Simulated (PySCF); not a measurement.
Intended: Cl₂Mg, charge -1, doublet, at a GFN2-xTB geometry (such geometries of metal compounds can be far from the true shape) (a state made from the parent by changing its charge; the spin is typed, not shown lowest) (with the correct input its highest filled SCF level lies above zero, so its values depend strongly on the basis, on diffuse functions most of all), M062X/def2-SVP (PySCF).

PySCF was given this input:
```python
from pyscf import gto, scf, dft

mol = gto.M(
    atom='''
Mg    0.00000000    0.00000000    0.00000000
Cl    0.00000000    0.00000000    4.38458868
Cl   -0.00000000   -0.00000000   -4.38458868
''',
    basis='def2-svp',
    charge=-1,
    spin=1,
    verbose=5,
)

mf = dft.UKS(mol)
mf.xc = 'm062x'
mf.kernel()
mf.analyze()
```

It wrote (shortened):

```
PySCF version 2.14.0

[INPUT] verbose = 5
[INPUT] max_memory = 4000
[INPUT] num. atoms = 3
[INPUT] num. electrons = 47
[INPUT] charge = -1
[INPUT] spin (= nelec alpha-beta = 2S) = 1
[INPUT] symmetry False subgroup None
[INPUT] Mole.unit = angstrom
[INPUT] Symbol           X                Y                Z      unit          X                Y                Z       unit  Magmom
[...]
[INPUT] ---------------- BASIS SET ----------------
[INPUT] l, kappa, [nprim/nctr], expnt,             c_1 c_2 ...
[INPUT] Cl
[...]
                                1571.7365221      0.014754727977
                                357.12065523      0.066679112875
                                100.25185935      0.17228924084
                                30.812727554      0.158837861
[...]
                                5.7045760975      0.60841752753
                                2.3508376809      0.54352153355
[...]
                                72.102015515      -0.063563355471
                                22.532680262      -0.24016428276
                                7.8991765444      -0.47798866557
                                2.8767268321      -0.38515850005
[...]
[INPUT] Mg
[...]
                                745.18044154      -0.043124761082
                                169.21604972      -0.19268216987
                                47.300672019      -0.48641439116
                                14.461336973      -0.42550894077
[...]
                                2.4940945349      -0.55165058128
                                0.87807584533     -0.53443294833
[...]
                                22.586932277      -0.095495750787
                                6.8391509842      -0.30787672651
                                2.2332843818      -0.49936292886
                                0.71606599387     -0.31503476213
[...]
nuclear repulsion = 66.6813766059579
number of shells = 24
number of NR pGTOs = 108
number of NR cGTOs = 54
basis = def2-svp
ecp = {}

******** <class 'pyscf.dft.uks.UKS'> ********
method = UKS
initial guess = minao
damping factor = 0
level_shift factor = 0
DIIS = <class 'pyscf.scf.diis.CDIIS'>
diis_start_cycle = 1
diis_space = 8
diis_damp = 0
SCF conv_tol = 1e-09
SCF conv_tol_grad = None
SCF max_cycles = 50
direct_scf = True
direct_scf_tol = 1e-13
number electrons alpha = 24  beta = 23
XC library pyscf.dft.libxc version 7.1.2
[...]
converged SCF energy = -1120.09316736845  <S^2> = 0.77107637  2S+1 = 2.0209665
Total Energy =                       -1120.093167368450395
[...]
spin_pop of  0 Mg 2py      -0.00001
spin_pop of  0 Mg 2pz      -0.00000
spin_pop of  0 Mg 3px      -0.00018
spin_pop of  0 Mg 3py      -0.00018
spin_pop of  0 Mg 3pz      -0.04207
spin_pop of  0 Mg 4px      -0.00004
spin_pop of  0 Mg 4py      -0.00004
spin_pop of  0 Mg 4pz      -0.00191
spin_pop of  0 Mg 3dxy     -0.00000
spin_pop of  0 Mg 3dyz     -0.00015
spin_pop of  0 Mg 3dz^2     0.00354
spin_pop of  0 Mg 3dxz     -0.00015
spin_pop of  0 Mg 3dx2-y2   -0.00000
spin_pop of  1 Cl 1s       -0.00000
spin_pop of  1 Cl 2s        0.00000
spin_pop of  1 Cl 3s        0.00039
spin_pop of  1 Cl 4s       -0.00030
spin_pop of  1 Cl 2px       0.00000
spin_pop of  1 Cl 2py       0.00000
spin_pop of  1 Cl 2pz       0.00001
spin_pop of  1 Cl 3px       0.00033
spin_pop of  1 Cl 3py       0.00033
spin_pop of  1 Cl 3pz       0.33068
spin_pop of  1 Cl 4px      -0.00014
spin_pop of  1 Cl 4py      -0.00014
spin_pop of  1 Cl 4pz      -0.00102
spin_pop of  1 Cl 3dxy      0.00000
spin_pop of  1 Cl 3dyz      0.00000
spin_pop of  1 Cl 3dz^2     0.00004
spin_pop of  1 Cl 3dxz      0.00000
spin_pop of  1 Cl 3dx2-y2    0.00000
spin_pop of  2 Cl 1s       -0.00000
spin_pop of  2 Cl 2s        0.00000
spin_pop of  2 Cl 3s        0.00039
spin_pop of  2 Cl 4s       -0.00030
spin_pop of  2 Cl 2px       0.00000
spin_pop of  2 Cl 2py       0.00000
spin_pop of  2 Cl 2pz       0.00001
spin_pop of  2 Cl 3px       0.00033
spin_pop of  2 Cl 3py       0.00033
spin_pop of  2 Cl 3pz       0.33068
spin_pop of  2 Cl 4px      -0.00014
spin_pop of  2 Cl 4py      -0.00014
spin_pop of  2 Cl 4pz      -0.00102
spin_pop of  2 Cl 3dxy      0.00000
spin_pop of  2 Cl 3dyz      0.00000
spin_pop of  2 Cl 3dz^2     0.00004
spin_pop of  2 Cl 3dxz      0.00000
spin_pop of  2 Cl 3dx2-y2    0.00000
 ** Mulliken Spin Density (per atom)  **
spin density of  0 Mg =      0.33963
spin density of  1 Cl =      0.33019
spin density of  2 Cl =      0.33019
 ** Mulliken pop alpha/beta on meta-lowdin orthogonal AOs **
 ** Mulliken pop       alpha | beta **
In total            24.00000 | 23.00000
 ** Mulliken atomic charges   ( Nelec_alpha | Nelec_beta ) **
charge of  0Mg =      0.29089  (     6.02437      5.68474 )
charge of  1Cl =     -0.64544  (     8.98782      8.65763 )
charge of  2Cl =     -0.64544  (     8.98782      8.65763 )

WARN: System has nonzero charge -1; the dipole moment is origin-dependent.
Location of origin: [0. 0. 0.]

Dipole moment(X, Y, Z, Debye): -0.00000,  0.00000, -0.00000
```

### Question
Find the mistake and give the fix.

### Answer
Coordinates in bohr were typed where the program reads ångström. The run ends without an error, but with the wrong result: -1120.09317 Eh against -1120.25936 Eh for the correct input (104.3 kcal/mol). Signs: nuclear repulsion 66.68 Eh in place of 126.01 Eh; <S^2> 0.77 in place of 0.75. Mend: convert the coordinates to ångström or declare the unit.
```diff
-Cl    0.00000000    0.00000000    4.38458868
-Cl   -0.00000000   -0.00000000   -4.38458868
+Cl    0.00000000    0.00000000    2.32022441
+Cl   -0.00000000   -0.00000000   -2.32022441
 ''',
```
